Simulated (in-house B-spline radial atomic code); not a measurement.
Checks on a self-consistent run for Fr7+, [Kr] 4d9 4f14 5s2 5p6 5d10 5g1 6s2. Computed with a B-spline radial code for spherical atoms: Dirac-Hartree-Fock, average of configuration, Fermi nucleus of rms radius 5.6951 fm.

| orbital | q | ε (Eh) | <1/r> | <r²> | small-component weight |
| --- | --- | --- | --- | --- | --- |
| 1s1/2 | 2 | -3747.10619 | 111.259 | 0.000305665 | 0.11186 |
| 2s1/2 | 2 | -695.09092 | 27.8243 | 0.00454134 | 0.026107 |
| 2p1/2 | 2 | -668.09267 | 27.7328 | 0.00317285 | 0.026181 |
| 2p3/2 | 4 | -561.03088 | 21.3551 | 0.00434169 | 0.022621 |
| 3s1/2 | 2 | -177.64413 | 10.1891 | 0.0292975 | 0.008903 |
| 3p1/2 | 2 | -165.46025 | 10.0846 | 0.0265329 | 0.0088379 |
| 3p3/2 | 4 | -140.87263 | 8.41412 | 0.0326969 | 0.0078114 |
| 3d3/2 | 4 | -121.37917 | 8.29029 | 0.0248621 | 0.0076564 |
| 3d5/2 | 6 | -116.29689 | 7.93403 | 0.0265275 | 0.0073871 |
| 4s1/2 | 2 | -47.66915 | 4.34839 | 0.137356 | 0.0031432 |
| 4p1/2 | 2 | -42.20763 | 4.23714 | 0.138261 | 0.0030442 |
| 4p3/2 | 4 | -35.86544 | 3.68335 | 0.165784 | 0.0026806 |
| 4d3/2 | 3.6 | -27.16786 | 3.48373 | 0.1703 | 0.0024586 |
| 4d5/2 | 5.4 | -25.97457 | 3.36037 | 0.179673 | 0.0023612 |
| 4f5/2 | 6 | -14.42406 | 3.07499 | 0.177424 | 0.0020186 |
| 4f7/2 | 8 | -14.13232 | 3.029 | 0.182137 | 0.001979 |
| 5s1/2 | 2 | -12.93401 | 1.87481 | 0.620023 | 0.0009271 |
| 5p1/2 | 2 | -10.81251 | 1.76416 | 0.68539 | 0.00084272 |
| 5p3/2 | 4 | -9.39953 | 1.5695 | 0.817664 | 0.00072859 |
| 5d3/2 | 4 | -6.17679 | 1.38005 | 1.04887 | 0.00059541 |
| 5d5/2 | 6 | -5.96645 | 1.33413 | 1.10902 | 0.00056578 |
| 5g7/2 | 0.44444 | -1.31021 | 0.346345 | 11.585 | 4.0341e-05 |
| 5g9/2 | 0.55556 | -1.31073 | 0.346777 | 11.5641 | 4.0453e-05 |
| 6s1/2 | 2 | -4.20851 | 0.846612 | 2.72045 | 0.0002607 |

Electron-electron repulsion V_ee = 8459.8083 hartree.

(1) What total energy follows from the eigenvalues?

(2) Does the Dirac virial theorem hold?

(3) What diamagnetic shielding (Lamb formula) and susceptibility (Langevin formula) do the radii give?

## Answers

(1) The eigenvalues count the repulsion twice, so E = Σqε - V_ee = -15813.910 - 8459.808 = -24273.718 hartree; the run printed -24273.718.

(2) For a point nucleus E = -2c²Σq·w, with w the small-component weight. Here Σq·w = 0.64589 and c = 137.0360, so the ratio E/(-2c²Σq·w) is 1.000649; the finite nucleus accounts for the departure from 1.

(3) σ = (α²/3)Σq<1/r> = 708.417/(3·137.036²) = 12575 ppm, and χ = -0.79199×10⁻⁶·Σq<r²> = -31.36×10⁻⁶ cm³/mol with Σq<r²> = 39.599 bohr². Both are non-relativistic formulas without the paramagnetism of open shells; for so heavy an element the full relativistic shielding is larger by tens of per cent and can be twice as large.

Cost: the calculation behind this needed 1.7 s of wall time on one thread (processor not recorded).
